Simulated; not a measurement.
Ce XIII, configuration [Kr] 4d10.

Method: Dirac Kohn-Sham, PBE, spin-unpolarised, spherical densities, finite nucleus; Fermi nuclear charge, rms radius 4.8771 fm; computed with a radial shooting solver on a logarithmic mesh with Libxc functionals.

Energy parts (Ry):
part                       energy
total                 -17652.0222
kinetic                18940.1398
electron-nucleus      -42315.0090
Hartree                 6130.2138
exchange-correlation    -407.3669

Orbitals (lengths in bohr, moments of r in powers of bohr):
1s1/2: occ. 2; eigenvalue (Ry) -2971.794; <r^4> 1.776e-06
2s1/2: occ. 2; eigenvalue (Ry) -487.9206; <r^4> 0.0002922
2p1/2: occ. 2; eigenvalue (Ry) -461.5249; <r^4> 0.0001838
2p3/2: occ. 4; eigenvalue (Ry) -428.6918; <r^4> 0.0002292
3s1/2: occ. 2; eigenvalue (Ry) -116.4603; <r^4> 0.01187
3p1/2: occ. 2; eigenvalue (Ry) -105.2777; <r^4> 0.01104
3p3/2: occ. 4; eigenvalue (Ry) -98.81602; <r^4> 0.01304
3d3/2: occ. 4; eigenvalue (Ry) -79.26048; <r^4> 0.009969
3d5/2: occ. 6; eigenvalue (Ry) -77.87247; <r^4> 0.01050
4s1/2: occ. 2; eigenvalue (Ry) -34.68086; <r^4> 0.2883
4p1/2: occ. 2; eigenvalue (Ry) -30.48755; <r^4> 0.3304
4p3/2: occ. 4; eigenvalue (Ry) -29.05335; <r^4> 0.3830
4d3/2: occ. 4; eigenvalue (Ry) -22.11274; <r^4> 0.5269
4d5/2: occ. 6; eigenvalue (Ry) -21.85106; <r^4> 0.5499

The highest occupied level is 4d5/2 at -297.30 eV. The electron density at the nucleus is 3.826e+05 e/bohr^3. For comparison, the ionisation energy in NIST's Atomic Spectra Database is 312 eV (theoretical). In exact Kohn-Sham theory the highest level is minus the ionisation energy, but local and semilocal functionals leave it too shallow, through self-interaction and a potential that decays too fast; potentials with the right tail come closer.

The calculation behind this took 0.14 s on one thread of Arm Neoverse N1. The host was shared with other jobs.
